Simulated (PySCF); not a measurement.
Species: C₇H₉O (doublet state).
Geometry (GFN2-xTB, Å), atoms numbered from 1 in this order:
```
atom  x, y, z in Å
C1    -1.941    0.322    1.394
C2    -1.596    0.622   -0.014
C3    -2.325   -0.280   -1.016
C4    -0.154    0.432   -0.151
C5     1.034    0.231   -0.188
C6     2.451    0.019   -0.299
C7     3.074   -0.435    0.999
O8     3.067    0.187   -1.323
H9    -1.802    1.065    2.155
H10   -2.142   -0.689    1.691
H11   -1.805    1.675   -0.244
H12   -1.997   -0.062   -2.029
H13   -3.398   -0.112   -0.947
H14   -2.120   -1.326   -0.801
H15    2.890    0.309    1.772
H16    4.144   -0.578    0.869
H17    2.611   -1.368    1.315
```

The hyperfine couplings belong to this conformer and change with its torsions.

Identity: `[CH2][C@H](C)C#CC(C)=O` [radical].

Theory: PySCF 2.14.0, UKS B3LYP, pcH-1 on C H O, non-relativistic, mean-field spin-orbit, GIAO. One conformer (not necessarily the lowest) at the GFN2-xTB geometry, without solvent, vibrations or thermal averaging. GFN2-xTB frequencies show an imaginary mode (23i cm⁻¹), so this geometry is no minimum at that level. The geometry wasn't refined by DFT: couplings that depend on bond lengths, twists or pyramidal angles can differ widely from those at the functional's own minimum. No stability test was run, so a lower SCF solution isn't excluded.

**Question.** Give the isotropic g value and a_iso(13C) at C1.

**Answer.** g_iso = 2.00254 and a = +97.48 MHz, or +3.478 mT (Mulliken spin population +1.07). 13C makes up about 1.07 % of the natural element, so this concerns labelled samples or satellites.

**Question.** Take this nucleus alone (I = 1/2, g_N = 1.4048) with S = 1/2. Where do its 2 lines fall at 9.674 GHz to first order, to second order and exactly?

**Answer.** B0 = hν/(g μB) = 345.155 mT and a/B0 = 0.0101. B(1) = B0 − a·mI, B(2) = B(1) − a²[I(I+1) − mI²]/(2B0); the exact values solve the Breit–Rabi equation, nuclear Zeeman term included.

```csv
mI,first order (mT),second order (mT),exact (mT),exact − first order
−1/2,346.894,346.885,346.885,-0.009
+1/2,343.416,343.407,343.407,-0.009
```

**Question.** What levels remain at zero field?

**Answer.** F = I ± 1/2 = 1 and 0, at a·I/2 = +24.4 MHz and −a(I+1)/2 = -73.1 MHz, that is |a|(I + 1/2) = 97.5 MHz apart; F = 0 lies lower.

Other couplings of abundant isotopes, left aside here: 2 × 1H 62 MHz, 1 × 1H 33 MHz.

Nuclei that the bonding pattern makes equivalent are averaged, as if the motion that swaps them (rotation, inversion, ring flip) were fast.

Hardware: one thread, Arm Neoverse V1 (aarch64), no GPU, shared host with 32 logical CPUs at a one-minute load of 21. Cost: 81 s wall (with the writing of density and orbital grids), 0.97 GiB resident at most.
